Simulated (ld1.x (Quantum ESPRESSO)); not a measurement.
**neptunium: one change to a TM potential, before and after**

* Element: Np (Z = 93)
* Generator: ld1.x (Quantum ESPRESSO) 7.5
* Type: norm-conserving Troullier–Martins (Kleinman–Bylander form)
* Functional: PBE
* Relativity: scalar-relativistic
* Frozen core: [Xe] 4f14 5d10
* Valence charge: 15
* Reference configuration: 5f4 6s2 6p6 6d1 7s0 7p0 (charge +2)
* Partial waves: 6p (bound): rc 2.75 bohr; 6d (bound): rc 2.40 bohr; 5f (bound): rc 1.10 bohr; 6s (bound): rc 2.00 bohr
* Local potential: the s channel
* Core correction: none

All-electron outer shells of the reference configuration (PBE, scalar-relativistic, ld1.x):

```csv
shell,level (eV),outermost node (bohr),outermost maximum (bohr)
5p,-230.65,0.40,0.69
5d,-117.94,0.42,0.78
6s,-63.28,0.76,1.32
6p,-37.26,0.87,1.58
5f,-17.51,0.43,1.02
7s,-15.17,1.69,3.13
6d,-14.31,1.04,2.24
7p,-10.23,2.11,4.08
```

Change: wave 6s (bound): rc 2.00 bohr becomes 6s (bound): rc 1.26 bohr.

Cutoffs: the cutoffs (Ry, on a coarse ladder) from which the occupation-weighted sum of valence levels, in a spherical-Bessel basis at the reference potential, stays within 10 and 1 mRy of its value at 400 Ry; they do not see the model core or the augmentation charge, which bear on the density cutoff. Errors are all-electron minus pseudo energies relative to the spin-unpolarised reference configuration.

Problem. Predict the effect on cutoff, ghosts and configuration errors.

Solution. The potential gets neither clearly harder nor softer (160 Ry and 180 Ry → 160 Ry and 180 Ry); the f channel sets the loose cutoff, while the largest relative change is in s, which becomes harder; of the 7 tests that both files solve, the error grows in 0 and shrinks in 6 by more than 15 % and 0.3 meV (median size 215.8 → 155.9 meV); neither file shows a bound ghost. Less of the atom is replaced, so other configurations are described better.

| quantity | base | changed |
| --- | --- | --- |
| cutoff, loose | 160 Ry | 160 Ry |
| cutoff, tight | 180 Ry | 180 Ry |
| loose cutoff by channel (10 mRy a level) | p 10 Ry, d 8 Ry, f 140 Ry, s 35 Ry | p 10 Ry, d 8 Ry, f 140 Ry, s 70 Ry |
| bound ghosts | none | none |
| error for 5f4 6s2 6p6 6d1 7s2 7p0, meV [ΔE -19.07 eV] | +1062 | +241 |
| error for 5f4 6s2 6p6 6d1 7s1 7p0, meV [ΔE -12.25 eV] | +685 | +156 |
| error for 5f4 6s2 6p6 6d0 7s0 7p0, meV [ΔE 18.35 eV] | -11 | -11 |
| error for 5f4 6s2 6p6 6d1 7s0 7p2, meV [ΔE -12.31 eV] | +166 | +121 |
| error for 5f3 6s2 6p6 6d0 7s0 7p0, meV [ΔE 52.55 eV] | +216 | +173 |
| error for 5f4 6s2 6p6 6d0 7s2 7p0, meV [ΔE -13.69 eV] | +1439 | +322 |
| error for 5f4 6s2 6p6 6d1 7s0 7p1, meV [ΔE -8.13 eV] | +125 | +91 |
| s: phases at 3.00 bohr within 0.05 rad from the reference energy up to (Ry; the scan ends near 5) | -1.8 | -1.3 |
| p: phases at 3.00 bohr within 0.05 rad from the reference energy up to (Ry; the scan ends near 5) | -0.7 | -0.5 |
| d: phases at 3.00 bohr within 0.05 rad from the reference energy up to (Ry; the scan ends near 5) | 1.5 | 1.6 |
| f: phases at 3.00 bohr within 0.05 rad from the reference energy up to (Ry; the scan ends near 5) | 0.5 | 0.8 |

Cost: of two timed runs behind this, the shorter took 2.5 s of wall time and the longer 2.6 s, on one thread (processor not recorded).
